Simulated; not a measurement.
CH$_{4}$FNZn, SMILES `FC[NH][ZnH]`. Total charge 0; spin multiplicity 1. Geometry: relaxed with PBE0-D4/def2-TZVP. It is one conformer, not always the lowest.

```xyz
8

F     0.439   -1.797   -0.164
C     0.342   -0.545   -0.820
N    -0.536    0.341   -0.188
Zn   -0.205    1.058    1.469
H     1.363   -0.154   -0.832
H     0.026   -0.782   -1.840
H    -1.498    0.149   -0.429
H     0.071    1.732    2.805
```

Q: What is the dipole moment at B3LYP/def2-TZVPP? (Estimate.)

A: The calculation gave: 1.82 D, with components (-0.82, 1.58, -0.36) D in this frame, pointing from negative to positive charge.

Q: And with PBE, r2SCAN, ωB97M-V? (Best estimate.)

A: Computed: PBE 1.74 D, r2SCAN 1.78 D, ωB97M-V 1.80 D.

Q: Give the Mulliken charges with B3LYP, ωB97M-V, PBE in def2-TZVPP. (An estimate is asked.)

A: Computed: 
| atom | B3LYP | ωB97M-V | PBE |
| --- | --- | --- | --- |
| F1 | -0.28 | -0.26 | -0.23 |
| C2 | 0.11 | 0.07 | 0.06 |
| N3 | -0.31 | -0.32 | -0.25 |
| Zn4 | 0.29 | 0.29 | 0.19 |
| H5 | 0.08 | 0.10 | 0.08 |
| H6 | 0.09 | 0.10 | 0.08 |
| H7 | 0.12 | 0.10 | 0.14 |
| H8 | -0.11 | -0.08 | -0.07 |

B3LYP here is the variant with VWN-RPA as its local correlation; programs differ in this.

Wall times of runs on this molecule (8 atoms): PBE0-D4/def2-TZVPP single point, 1.3 s; wB97M-V/def2-TZVPP single point, 4.2 s; PBE0-D4/def2-TZVP relaxation, 15 s. They ran on 4 threads of Intel Xeon Platinum 8581C. The hosts were shared with other jobs. The program was a development build.
